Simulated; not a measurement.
Q: These are the eigenvalues of the occupied orbitals of an atom or ion with whole-number occupations (hartree). Calculated with a radial shooting solver on a logarithmic mesh with Libxc functionals: Dirac Kohn-Sham, LDA (Slater exchange, Perdew-Zunger correlation), spin-unpolarised, spherical densities, point nucleus.

1s1/2: -4848.071
2s1/2: -924.3107
2p1/2: -892.6122
2p3/2: -708.9607
3s1/2: -237.3978
3p1/2: -223.0269
3p3/2: -180.1214
3d3/2: -157.9124
3d5/2: -149.4879
4s1/2: -62.48929
4p1/2: -55.92853
4p3/2: -44.43573
4d3/2: -34.16404
4d5/2: -32.09404
4f5/2: -18.54979
4f7/2: -17.98651
5s1/2: -14.41886
5p1/2: -11.76891
5p3/2: -8.86092
5d3/2: -5.01379
5d5/2: -4.58243
6s1/2: -2.31961
6p1/2: -1.54159
6p3/2: -1.08443
5f5/2: -0.47852
5f7/2: -0.42410
7s1/2: -0.37599
6d3/2: -0.30414

Which element is it, and in what charge state? The configuration may be excited. Open shells, if any, fill j = l - 1/2 first.

A: Z = 97, berkelium, charge +1: Bk+ in [Hg] 5f9 6p5 7s1 6d1. The list shows which subshells hold electrons but not how many an open one holds; the 1s level, -4848.1 hartree, gives Z - s = 98.5 by -(Z - s)^2/2, which with screening and relativity narrows Z to a few neighbours, and the depths of the outer levels then fix element, charge and occupations together.

The run behind this needed 0.36 s of wall time on one thread (processor not recorded).
